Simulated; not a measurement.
Nudged elastic band run: CH₉BN₂S

Input:

```yaml
crystal:
  periodic: [false, false, false]
  atoms:
    - { symbol: B, position_ang: [0.030238, -0.16865, 0.063162] }
    - { symbol: "N", position_ang: [0.056604, -0.225834, 1.49672] }
    - { symbol: H, position_ang: [-0.764063, -0.423909, 2.069743] }
    - { symbol: H, position_ang: [0.930951, -0.337071, 2.007657] }
    - { symbol: C, position_ang: [1.397405, -0.112836, -0.749473] }
    - { symbol: H, position_ang: [1.780117, -1.140073, -0.936127] }
    - { symbol: H, position_ang: [1.288942, 0.37498, -1.739874] }
    - { symbol: H, position_ang: [2.193319, 0.42905, -0.197972] }
    - { symbol: "N", position_ang: [-1.219228, -0.130449, -0.623824] }
    - { symbol: H, position_ang: [-2.126631, -0.243322, -0.172084] }
    - { symbol: H, position_ang: [-1.275899, -0.110232, -1.640012] }
    - { symbol: S, position_ang: [-1.380416, 3.03212, 1.350183] }
    - { symbol: H, position_ang: [-1.673157, 2.397736, 0.179911] }
    - { symbol: H, position_ang: [-0.591282, 1.968588, 1.70309] }
basis:
  gaussian: { orbitals: def2-SVP }
hamiltonian:
  xc: pbe
neb:
  order_check: false
  images: 4
  f_tol: 0.03
  max_iterations: 60
  climbing: false
  final_atoms:
    - { symbol: B, position_ang: [-0.42819683, 0.661755, -0.80991726] }
    - { symbol: "N", position_ang: [0.59477808, -0.02131706, 2.66902614] }
    - { symbol: H, position_ang: [-0.07688435, -0.41698579, 3.34259915] }
    - { symbol: H, position_ang: [1.31108194, 0.43469957, 3.25293376] }
    - { symbol: C, position_ang: [1.02689777, 0.04854112, -0.79942143] }
    - { symbol: H, position_ang: [1.13823516, -0.8090968, -1.4945806] }
    - { symbol: H, position_ang: [1.80338349, 0.79938381, -1.05402403] }
    - { symbol: H, position_ang: [1.24659126, -0.30707864, 0.23344241] }
    - { symbol: "N", position_ang: [-1.51844534, 0.01322397, -1.42287511] }
    - { symbol: H, position_ang: [-1.40481383, -0.87899039, -1.90576574] }
    - { symbol: H, position_ang: [-2.47785845, 0.35863043, -1.42929277] }
    - { symbol: S, position_ang: [-0.65217137, 2.27562367, 0.0703041] }
    - { symbol: H, position_ang: [-2.00484527, 2.39133221, -0.0603568] }
    - { symbol: H, position_ang: [0.08914774, 0.76037688, 2.21902818] }
  initial_path:
    images:
      - { positions_ang: [[0.030238, -0.16865, 0.063162], [0.056604, -0.225834, 1.49672], [-0.764063, -0.423909, 2.069743], [0.930951, -0.337071, 2.007657], [1.397405, -0.112836, -0.749473], [1.780117, -1.140073, -0.936127], [1.288942, 0.37498, -1.739874], [2.193319, 0.42905, -0.197972], [-1.219228, -0.130449, -0.623824], [-2.126631, -0.243322, -0.172084], [-1.275899, -0.110232, -1.640012], [-1.380416, 3.03212, 1.350183], [-1.673157, 2.397736, 0.179911], [-0.591282, 1.968588, 1.70309]] }
      - { positions_ang: [[0.01411299, -0.10400157, 0.04149944], [0.03199951, -0.12002161, 1.66141131], [-0.81323025, -0.33341421, 2.22052323], [0.91059039, -0.08201212, 2.17655101], [1.38760707, -0.09212523, -0.7671601], [1.73836825, -1.13164184, -0.9373948], [1.2719716, 0.39560294, -1.7570331], [2.17893136, 0.44608669, -0.2054532], [-1.27315934, -0.07506535, -0.67946545], [-2.09314629, -0.461487, -0.36054817], [-1.39927685, 0.259877, -1.5482126], [-1.06651305, 2.6203072, 1.07131905], [-1.75550594, 2.35521759, 0.17751512], [-0.48584946, 1.63277551, 1.71754825]] }
      - { positions_ang: [[-0.00201201, -0.03935313, 0.01983688], [0.00739502, -0.01420922, 1.82610262], [-0.8623975, -0.24291942, 2.37130347], [0.89022979, 0.17304676, 2.34544502], [1.37780914, -0.07141447, -0.7848472], [1.6966195, -1.12321068, -0.9386626], [1.25500121, 0.41622588, -1.77419221], [2.16454372, 0.46312337, -0.21293439], [-1.32709068, -0.01968171, -0.73510691], [-2.05966158, -0.67965201, -0.54901233], [-1.52265471, 0.62998601, -1.4564132], [-0.75261009, 2.2084944, 0.7924551], [-1.83785489, 2.31269918, 0.17511924], [-0.38041691, 1.29696303, 1.73200651]] }
      - { positions_ang: [[-0.09369898, 0.12672787, -0.15477897], [0.11502984, 0.02669417, 2.06056385], [-0.72496177, -0.24153477, 2.6258747], [0.96625598, 0.32740088, 2.59450037], [1.3037077, -0.03913905, -0.79483689], [1.56824313, -1.05701544, -1.05035332], [1.35788951, 0.50110664, -1.63702221], [1.97519817, 0.31589765, -0.12665151], [-1.38693415, 0.00905289, -0.89491713], [-1.91529815, -0.80678568, -0.89574868], [-1.7630466, 0.72375849, -1.41426935], [-0.60696117, 2.05719513, 0.53647933], [-1.90419254, 2.31141843, 0.12706568], [-0.24433097, 1.0553208, 1.83519414]] }
      - { positions_ang: [[-0.2609479, 0.39424144, -0.48234811], [0.35490396, 0.00268856, 2.36479499], [-0.40092306, -0.32926028, 2.98423692], [1.13866896, 0.38105022, 2.92371706], [1.16530274, 0.00470104, -0.79712916], [1.35323915, -0.93305612, -1.27246696], [1.5806365, 0.65024523, -1.34552312], [1.61089471, 0.0044095, 0.05339545], [-1.45268974, 0.01113843, -1.15889612], [-1.66005599, -0.84288804, -1.40075721], [-2.12045252, 0.54119446, -1.42178106], [-0.62956627, 2.1664094, 0.30339171], [-1.95451891, 2.35137532, 0.03335444], [-0.07759161, 0.90784884, 2.02711116]] }
      - { positions_ang: [[-0.42819683, 0.661755, -0.80991726], [0.59477808, -0.02131706, 2.66902614], [-0.07688435, -0.41698579, 3.34259915], [1.31108194, 0.43469957, 3.25293376], [1.02689777, 0.04854112, -0.79942143], [1.13823516, -0.8090968, -1.4945806], [1.80338349, 0.79938381, -1.05402403], [1.24659126, -0.30707864, 0.23344241], [-1.51844534, 0.01322397, -1.42287511], [-1.40481383, -0.87899039, -1.90576574], [-2.47785845, 0.35863043, -1.42929277], [-0.65217137, 2.27562367, 0.0703041], [-2.00484527, 2.39133221, -0.0603568], [0.08914774, 0.76037688, 2.21902818]] }
```

Run as:

```bash
$ dft run input.yaml --threads 4 --pin off --max-ram 5120MiB --backend cpu --events-out ev --progress --plain --runs-dir out
```

Output, in part (warnings, iteration lines, the closing report on the highest movable image, with atoms numbered from 0):

```
NEB end point (image 0): max|allowed force component| = 8.147e-3 eV/Å (the criterion of neb.relax_end_points is 1.000e-2)
NEB end point (image 5): max|allowed force component| = 2.498e-2 eV/Å (the criterion of neb.relax_end_points is 1.000e-2)
NEB iter   1: max|band force component| = 7.510e0 eV/Å  barrier→ = 4.1283 eV  barrier← = 3.8391 eV  Δτ_max = 0.2000 Å  (175 SCF iters)
NEB iter   2: max|band force component| = 2.591e0 eV/Å  barrier→ = 2.6184 eV  barrier← = 2.3292 eV  Δτ_max = 0.2000 Å  (135 SCF iters)
NEB iter   3: max|band force component| = 1.234e0 eV/Å  barrier→ = 2.1129 eV  barrier← = 1.8237 eV  Δτ_max = 0.2000 Å  (135 SCF iters)
NEB iter   4: max|band force component| = 1.056e0 eV/Å  barrier→ = 1.7228 eV  barrier← = 1.4336 eV  Δτ_max = 0.2000 Å  (136 SCF iters)
NEB iter   5: max|band force component| = 9.518e-1 eV/Å  barrier→ = 1.4467 eV  barrier← = 1.1575 eV  Δτ_max = 0.1986 Å  (123 SCF iters)
NEB iter   6: max|band force component| = 1.359e0 eV/Å  barrier→ = 1.2520 eV  barrier← = 0.9628 eV  Δτ_max = 0.0995 Å  (116 SCF iters)
NEB iter   7: max|band force component| = 7.192e-1 eV/Å  barrier→ = 1.0749 eV  barrier← = 0.7857 eV  Δτ_max = 0.1002 Å  (118 SCF iters)
NEB iter   8: max|band force component| = 8.436e-1 eV/Å  barrier→ = 0.9027 eV  barrier← = 0.6135 eV  Δτ_max = 0.0501 Å  (113 SCF iters)
NEB iter   9: max|band force component| = 6.322e-1 eV/Å  barrier→ = 0.8005 eV  barrier← = 0.5113 eV  Δτ_max = 0.1009 Å  (119 SCF iters)
NEB iter  10: max|band force component| = 8.597e-1 eV/Å  barrier→ = 0.6602 eV  barrier← = 0.3710 eV  Δτ_max = 0.0502 Å  (114 SCF iters)
NEB iter  11: max|band force component| = 4.102e-1 eV/Å  barrier→ = 0.5867 eV  barrier← = 0.2975 eV  Δτ_max = 0.1017 Å  (118 SCF iters)
NEB iter  12: max|band force component| = 4.158e-1 eV/Å  barrier→ = 0.5073 eV  barrier← = 0.2181 eV  Δτ_max = 0.1001 Å  (117 SCF iters)
NEB iter  13: max|band force component| = 2.002e-1 eV/Å  barrier→ = 0.4407 eV  barrier← = 0.1515 eV  Δτ_max = 0.1395 Å  (118 SCF iters)
NEB iter  14: max|band force component| = 1.661e-1 eV/Å  barrier→ = 0.4057 eV  barrier← = 0.1165 eV  Δτ_max = 0.0351 Å  (118 SCF iters)
NEB iter  15: max|band force component| = 1.034e-1 eV/Å  barrier→ = 0.3984 eV  barrier← = 0.1092 eV  Δτ_max = 0.1980 Å  (121 SCF iters)
NEB iter  16: max|band force component| = 2.204e-1 eV/Å  barrier→ = 0.4081 eV  barrier← = 0.1189 eV  Δτ_max = 0.1001 Å  (114 SCF iters)
NEB iter  17: max|band force component| = 1.525e-1 eV/Å  barrier→ = 0.4093 eV  barrier← = 0.1201 eV  Δτ_max = 0.0998 Å  (114 SCF iters)
NEB iter  18: max|band force component| = 1.573e-1 eV/Å  barrier→ = 0.4100 eV  barrier← = 0.1208 eV  Δτ_max = 0.0500 Å  (116 SCF iters)
NEB iter  19: max|band force component| = 5.741e-2 eV/Å  barrier→ = 0.4096 eV  barrier← = 0.1204 eV  Δτ_max = 0.0513 Å  (121 SCF iters)
NEB iter  20: max|band force component| = 4.594e-2 eV/Å  barrier→ = 0.4056 eV  barrier← = 0.1164 eV  Δτ_max = 0.0648 Å  (122 SCF iters)
NEB iter  21: max|band force component| = 5.615e-2 eV/Å  barrier→ = 0.4006 eV  barrier← = 0.1114 eV  Δτ_max = 0.0326 Å  (117 SCF iters)
NEB iter  22: max|band force component| = 3.008e-2 eV/Å  barrier→ = 0.4009 eV  barrier← = 0.1117 eV  Δτ_max = 0.0327 Å  (123 SCF iters)
NEB iter  23: max|band force component| = 1.668e-2 eV/Å  barrier→ = 0.3991 eV  barrier← = 0.1099 eV  Δτ_max = 0.0000 Å  (246 SCF iters)
Total energy: -15659.55045756 eV, -575.4778648907 hartree
Atom 0 at    -0.108076    -0.051532     0.105612 Å, force     0.050771    -0.298482     0.047362 eV/Å
Atom 1 at    -0.120060    -0.230923     1.539236 Å, force    -0.000229    -0.197478    -0.072055 eV/Å
Atom 2 at    -0.994604    -0.372309     2.046945 Å, force     0.033841    -0.142758     0.035268 eV/Å
Atom 3 at     0.708456    -0.500399     2.065202 Å, force     0.080821     0.058430     0.083229 eV/Å
Atom 4 at     1.271802     0.152737    -0.642969 Å, force     0.022804    -0.039568    -0.016015 eV/Å
Atom 5 at     1.706026    -0.868603    -0.739401 Å, force     0.113349    -0.004459    -0.080416 eV/Å
Atom 6 at     1.168748     0.552568    -1.670803 Å, force    -0.031976     0.020438     0.009491 eV/Å
Atom 7 at     2.013585     0.774645    -0.103454 Å, force    -0.031597     0.000549     0.021311 eV/Å
Atom 8 at    -1.371609    -0.211755    -0.562119 Å, force     0.039249     0.000609    -0.074416 eV/Å
Atom 9 at    -1.913178    -1.041240    -0.324880 Å, force    -0.333999     0.103685     0.163621 eV/Å
Atom 10 at    -1.490623     0.039384    -1.541686 Å, force     0.167625    -0.089995    -0.131926 eV/Å
Atom 11 at    -0.420806     2.886235     0.687473 Å, force     0.003899     0.203793     0.337938 eV/Å
Atom 12 at    -1.681269     2.413175     0.479888 Å, force     0.060354     0.005015     0.003230 eV/Å
Atom 13 at    -0.121493     1.768114     1.472057 Å, force    -0.174912     0.380220    -0.326621 eV/Å
Dipole moment:    -0.233715    -0.616344     0.117741 e Å
```

It converged. The profile has 2 maxima (images 1, 3) with wells between them (image 2): this band takes more than one step, which may be the mechanism or a detour left from its start path. No image climbed, so the highest image needn't sit at the top of the path. A band with more images between the same ends climbed to 0.85 eV, so this one has probably stepped over the top. The orbitals stay closed-shell, which can raise the energy where a bond breaks towards radicals; this wasn't checked here.

Final band (atoms are numbered from 1 in the order of the input):

```csv
image,path coordinate (Å),energy (kcal/mol),B1–N2 (Å),S12–H14 (Å),B1–S12 (Å)
0,0.00,0.0,1.43,1.37,3.73
1,1.80,9.2,1.44,1.40,3.01
2,3.59,8.5,1.68,2.61,1.95
3,5.39,9.0,2.84,2.84,1.85
4,7.19,7.3,3.31,2.73,1.85
5,8.98,6.7,3.69,2.73,1.85
```

Time of the run: 61 s on 4 threads of Intel(R) Xeon(R) 6975P-C (Granite Rapids), with other jobs on the host, peak memory 0.18 GiB.
